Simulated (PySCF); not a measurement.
Screening by computed properties: pick the candidate that meets the target.

Each SMILES stands for a single optimised conformer of the isolated species, non-relativistic unless stated; the electronic structure was computed with PySCF and density fitting.

Dipoles, sizes and rotational constants follow the conformer. The torsions of the flexible species, by atom-mapped SMILES:
- `[NH2:1][SiH2:2][SiH2:3][NH:4][CH:5]=[O:6]`: N1–Si2–Si3–N4 -173°, Si2–Si3–N4–C5 0°, Si3–N4–C5–O6 -1°, H–N1–Si2–Si3 171°, H–N1–Si2–Si3 -53°
- `[CH3:1][CH:2]([CH3:3])[S@:4]([CH3:5])=[O:6]`: C1–C2–S4–C5 -77°
- `[N:1]#[C:2][CH2:3][CH:4]=[C:5]=[CH:6][SiH:7]([Cl:8])[Cl:9]`: C2–C3–C4–C5 -1°, C5–C6–Si7–Cl8 25°
- `[CH2:1]=[CH:2][S:3][SiH2:4][S:5][CH3:6]`: C1–C2–S3–Si4 -173°, C2–S3–Si4–S5 178°, S3–Si4–S5–C6 -179°

Question: Wanted: electronic spatial extent ⟨r²⟩ about the centre of nuclear charge above 2000 bohr² (B3LYP/def2-SVPD) and HOMO–LUMO gap above 6.3 eV (B3LYP/def2-SVPD), at GFN2-xTB geometries. Which candidate meets both?
A. `N#CCC=C=C[SiH](Cl)Cl`
B. `N[SiH2][SiH2]NC=O`
C. `C=CS[SiH2]SC`
D. `CC(C)[S@](C)=O`

Answer: A. Computed values:
| species | electronic spatial extent ⟨r²⟩ about the centre of nuclear charge | HOMO–LUMO gap |
| --- | --- | --- |
| CC(C)[S@](C)=O | 782 bohr² | 6.63 eV |
| N[SiH2][SiH2]NC=O | 1016 bohr² | 6.22 eV |
| C=CS[SiH2]SC | 1641 bohr² | 5.89 eV |
| N#CCC=C=C[SiH](Cl)Cl | 2441 bohr² | 6.43 eV |

Question: Wanted: static isotropic polarisability above 100 au (B3LYP/def2-SVPD) and dipole moment below 3 D (B3LYP/def2-SVPD), at GFN2-xTB geometries. Which candidate meets both?
A. `C=CS[SiH2]SC`
B. `N[SiH2][SiH2]NC=O`
C. `CC(C)[S@](C)=O`
D. `N#CCC=C=C[SiH](Cl)Cl`

Answer: A. Computed values:
```
             species  static isotropic polarisability  dipole moment
      CC(C)[S@](C)=O                          76.9 au         3.90 D
   N[SiH2][SiH2]NC=O                          87.1 au         2.69 D
        C=CS[SiH2]SC                         110.5 au         2.45 D
N#CCC=C=C[SiH](Cl)Cl                         115.2 au         3.53 D
```

Time and hardware: 4 timed runs behind this (TDDFT B3LYP/def2-SVPD; inputs of 14 to 16 atoms) needed 31 to 68 s of wall time each, on one thread of Arm Neoverse V1 or Intel Xeon at 2.5 GHz (where recorded). Some hosts were shared with other jobs.
